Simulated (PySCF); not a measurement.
C$_{7}$H$_{7}$, charge +1, singlet, geometry from GFN2-xTB (a state made from the parent by changing its charge). Base run: PySCF with DF-PBE/6-31G*.

PySCF was given this input:
```python
from pyscf import gto, scf, dft

mol = gto.Mole()
mol.atom = '''
    C     2.341298   -0.216557    0.050682
    C     0.983721   -0.090989    0.021295
    C     0.365458    1.203046   -0.097174
    C    -0.998848    1.314949   -0.125493
    C    -1.796707    0.166185   -0.038893
    C    -1.227442   -1.109030    0.077300
    C     0.134192   -1.249261    0.107990
    H     2.990704    0.645080   -0.013569
    H     2.818365   -1.182385    0.139319
    H     0.997658    2.076426   -0.162660
    H    -1.467050    2.283766   -0.214261
    H    -2.873171    0.265752   -0.062196
    H    -1.868696   -1.975229    0.142052
    H     0.592154   -2.223475    0.197075
'''
mol.basis = '6-31g*'
mol.charge = 1
mol.spin = 0
mol.verbose = 5
mol.build()

mf = dft.RKS(mol)
mf.xc = 'pbe'
mf = mf.density_fit(auxbasis='def2-universal-jkfit')
mf.kernel()
```

All variants below ran on the same shared machine, one core each. Differences are taken from the largest basis of the Pople family in the series, which isn't the basis-set limit (6-311+G(2d,p): -270.363510 Eh). The cheapest run took very roughly 16 core-seconds.

```tsv
setting	basis functions	cost, times the cheapest (rough)	difference in total energy (mEh)
3-21G	77	1	1556.21
6-31G*	112	2	73.74
6-31G**	133	2	63.61
6-311G**	168	3	8.49
6-311+G(2d,p)	231	4	reference
```

Times come from a shared machine, hold the start-up and are rough. Total energies converge more slowly with the basis than energy differences do.
